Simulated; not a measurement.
Reactions of C4H9ClO (`CCOCCCl`).

Calculated with an electronic-structure code (gas phase, PBE0-D4/def2-TZVP geometries, no zero-point term in ΔE). CCSD(T)/CBS is the MP2 limit (def2-TZVPP, def2-QZVPP) plus CCSD(T) − MP2 in def2-TZVPP, frozen cores. This one scheme is used for every species. For Ge, Se outer-core shells are correlated without core-valence functions, which leaves a few kJ/mol of doubt a bond. Scalar relativity is left out up to krypton. One conformer a species, not always the lowest.

Question: Order these by ΔE at CCSD(T)/CBS, lowest first. (An estimate is asked.)
A. `CCOCCCl` + `[SiH3][GeH3]` → `ClC[SiH2][GeH3]` + `CCOC`
B. `CCOCCCl` + `C[SeH]` → dimethyl selenide + `COCCCl`
C. `CCOCCCl` + `CCC(=O)O` → `CCOCOC(=O)CC` + `CCl`
D. `CCOCCCl` + H₂ → `CCOC` + `CCl`
E. `CCOCCCl` + H₂ → `CCCl` + ethanol

Answer: E (-93.6 kJ/mol), D (-45.6 kJ/mol), A (-17.3 kJ/mol), B (+12.1 kJ/mol), C (+25.7 kJ/mol).

Largest T1 diagnostic: 0.014, for `CCC(=O)O`.

Wall times of runs on species here: PBE0-D4/def2-TZVP vibrational analysis (10 runs), 0.15 s to 5.2 min each. They ran on 2 to 4 threads of AMD EPYC 7R13 or Arm Neoverse V1 (where recorded), plus one NVIDIA H100 GPU for one of the runs. Some shared hosts and GPUs; development build.
